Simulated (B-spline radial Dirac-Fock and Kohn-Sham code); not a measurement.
# X-ray lines that fill the L2 vacancy in Rn⁺

System: the Rn⁺ ion in the configuration [Xe] 4f14 5d10 6s2 6p5.

Level of theory: independent-particle rates on relativistic LDA orbitals of the hole state (multipoles up to L = 3, Coulomb Auger matrix elements, transition energies from Dirac-Fock); a radial finite-basis atomic code.

| line | multipole | energy (eV) | width (meV) | share (%) |
| --- | --- | --- | --- | --- |
| Lη | E1 | 12847.0 | 62.6 | 2.08 |
| L2-M3 | E2 | 13793.3 | 2.83 | 0.0940 |
| Lβ1 | E1 | 14315.5 | 2340 | 77.8 |
| Lγ5 | E1 | 16231.6 | 16.6 | 0.552 |
| L2-N3 | E2 | 16532.6 | 0.813 | 0.0270 |
| Lγ1 | E1 | 16765.1 | 496 | 16.5 |
| L2-N6 | E2 | 17100.2 | 2.53 | 0.0840 |
| L2-O1 | E1 | 17114.3 | 3.95 | 0.131 |
| Lγ6 | E1 | 17281.2 | 80.0 | 2.66 |

The listed lines hold 100.0 % of the radiative rate. The radiative width is 3.01 eV in the length form and 3.08 eV in the velocity form; the two differ because the transition energies are not eigenvalue differences of the potential that gave the orbitals.

Values without a named source are computed, but for edge energies of neutral atoms, which are taken from tables.
